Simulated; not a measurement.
`N=C(O)S` + `N[SiH2]F` → `N=C(S)N[SiH2]F` + H₂O  (substitution at a C–O bond)

Computed with an electronic-structure code on PBE0-D4/def2-TZVP structures; ΔE is electronic, products minus reactants. CCSD(T)/CBS adds triple-zeta CCSD(T) − MP2 to the extrapolated MP2 energy (def2 sets, frozen cores). This one scheme is used for every species. DFT in def2-TZVPP. B3LYP here is the variant with VWN-RPA as its local correlation; programs differ in this. One conformer a species, not always the lowest.

`N=C(O)S`:

Cartesian coordinates in Å:
```
N -0.684 -0.391 -0.859
C 0.228 -0.090 -0.046
O 1.482 -0.532 -0.217
S 0.200 0.894 1.425
H -1.587 0.000 -0.625
H 1.467 -1.064 -1.025
H -1.106 1.184 1.347
```

`N[SiH2]F`:

Z-matrix (Å, degrees):
```
Si
F 1 1.605
N 1 1.696 2 114.6
H 1 1.479 2 105.8 3 -119.3
H 1 1.479 2 105.8 3 119.3
H 3 1.006 1 122.0 2 77.5
H 3 1.006 1 122.0 2 -77.5
```

`N=C(S)N[SiH2]F`:

Cartesian coordinates in Å:
```
N -1.211 -0.844 -0.255
C -0.840 0.315 0.089
S -1.845 1.705 0.580
N 0.503 0.600 0.151
Si 1.684 -0.644 -0.088
F 1.778 -1.112 -1.607
H -2.208 -0.999 -0.185
H -2.994 1.213 0.098
H 0.764 1.570 0.220
H 1.399 -1.817 0.753
H 2.970 0.014 0.242
```

H₂O:

Cartesian coordinates in Å:
```
O 0.180 -0.156 -0.308
H -0.702 0.221 -0.277
H 0.521 -0.065 0.585
```

```tsv
species	B3LYP energy (Eh)
`N=C(O)S`	-568.17702
`N[SiH2]F`	-446.69705
`N=C(S)N[SiH2]F`	-938.40497
H₂O	-76.46667
```

(1) Work out ΔE.

Largest T1 diagnostic among the species: 0.014.

Answers

(1) ΔE = (-938.40497) + (-76.46667) − (-568.17702) − (-446.69705) = 0.00243 Eh = +6.4 kJ/mol. CCSD(T)/CBS gives -10.1 kJ/mol.

The D4 term adds −10.9 kJ/mol with B3LYP and −6.2 kJ/mol with PBE0; it sums over pairs of atoms, weighted by their polarisabilities, and B3LYP, whose exchange is more repulsive, gets the larger term. In def2-TZVPP, CCSD(T) changes the Hartree–Fock value by −15.3 kJ/mol (the triples alone add −2.1 kJ/mol) and MP2 changes it by −19.6 kJ/mol.

Wall times of runs on species here (3 to 11 atoms): PBE0-D4/def2-TZVPP single point (4 runs), 0.2 to 3.3 s each on 2 to 4 threads; PBE0-D4/def2-TZVP relaxation (4 runs), 0.8 to 41 s each on 2 to 4 threads; CCSD(T)/def2-TZVPP single point (4 runs), 0.3 s to 4.3 min each on 2 to 4 threads; PBE0-D4/def2-TZVP vibrational analysis (3 runs), 0.8 to 88 s each on 2 threads. They ran on AMD EPYC 7R43 or Arm Neoverse V2 (where recorded). Some hosts were shared with other jobs. The program was a development build.
